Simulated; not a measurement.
Species: Ho XXI. Configuration: [Ar] 3d10 4s2 4p5 4d10 4f1 5d1 (not the ground configuration).

Calculated with a radial shooting solver on a logarithmic mesh with Libxc functionals: scalar-relativistic Kohn-Sham, r2SCAN, spin-polarised, spherical densities, finite nucleus; open shells are filled with parallel spins first (spin-orbit coupling, left out, can overturn this in heavy ions); meta-GGA in the generalised Kohn-Sham scheme; Fermi nuclear charge, rms radius 5.2022 fm.

Energy parts (eV):
| part | energy |
|---|---|
| total | -338837.43 |
| kinetic | 366768.50 |
| electron-nucleus | -803324.56 |
| Hartree | 104488.31 |
| exchange-correlation | -6769.68 |

Orbitals (lengths in bohr, moments of r in powers of bohr; <r^-3> diverges for s and p1/2; r(90%) holds 90 % of the orbital's charge):
| orbital | occ. | eigenvalue (eV) | r(90%) | <r> | <r^-3> |
|---|---|---|---|---|---|
| 1s up | 1 | -56134.19 | 0.0376 | 0.02074 | - |
| 1s down | 1 | -56133.17 | 0.0376 | 0.02074 | - |
| 2s up | 1 | -9883.317 | 0.136 | 0.08809 | - |
| 2s down | 1 | -9882.743 | 0.136 | 0.08809 | - |
| 2p up | 3 | -8816.727 | 0.127 | 0.07809 | 13550 |
| 2p down | 3 | -8815.772 | 0.127 | 0.07809 | 13540 |
| 3s up | 1 | -2658.126 | 0.336 | 0.2292 | - |
| 3s down | 1 | -2656.531 | 0.336 | 0.2291 | - |
| 3p up | 3 | -2330.531 | 0.341 | 0.2282 | 2923 |
| 3p down | 3 | -2328.729 | 0.341 | 0.2281 | 2924 |
| 3d up | 5 | -1915.165 | 0.322 | 0.2074 | 387.3 |
| 3d down | 5 | -1913.421 | 0.322 | 0.2073 | 387.6 |
| 4s up | 1 | -946.6763 | 0.707 | 0.4972 | - |
| 4s down | 1 | -941.7495 | 0.709 | 0.4979 | - |
| 4p up | 3 | -832.4581 | 0.744 | 0.5181 | 746.9 |
| 4p down | 2 | -827.6676 | 0.745 | 0.5188 | 743.3 |
| 4d up | 5 | -678.3550 | 0.788 | 0.5364 | 90.80 |
| 4d down | 5 | -673.5972 | 0.788 | 0.5369 | 90.56 |
| 4f up | 1 | -509.5461 | 0.820 | 0.5382 | 18.57 |
| 4f down | 0 | -504.6968 | 0.819 | 0.5376 | 18.64 |
| 5s up | 0 | -452.9438 | 1.32 | 0.9500 | - |
| 5s down | 0 | -446.6790 | 1.32 | 0.9465 | - |
| 5p up | 0 | -409.5963 | 1.40 | 1.005 | 238.6 |
| 5p down | 0 | -402.8648 | 1.40 | 1.003 | 243.2 |
| 5d up | 1 | -349.8384 | 1.52 | 1.082 | 28.91 |
| 5d down | 0 | -342.9439 | 1.53 | 1.083 | 29.22 |

The highest occupied level is 5d up at -349.84 eV. The configuration is held as typed, so some empty levels lie below it. The spin density at the nucleus is 4.34 e/bohr^3 (1s -8.38, 2s 1.42, 3s -0.50, 4s 11.79). The density falls to 0.001 e/bohr^3 at r = 1.98 bohr. The electron density at the nucleus is 8.467e+05 e/bohr^3 (large components only). Spin moment in Bohr magnetons: 3. Summed over all electrons, <r^2> = 8.067 bohr^2, which gives a Langevin (diamagnetic) susceptibility term of -6.39 x 10^-6 cm^3/mol.

The calculation behind this took 0.16 s on one thread (processor not recorded).
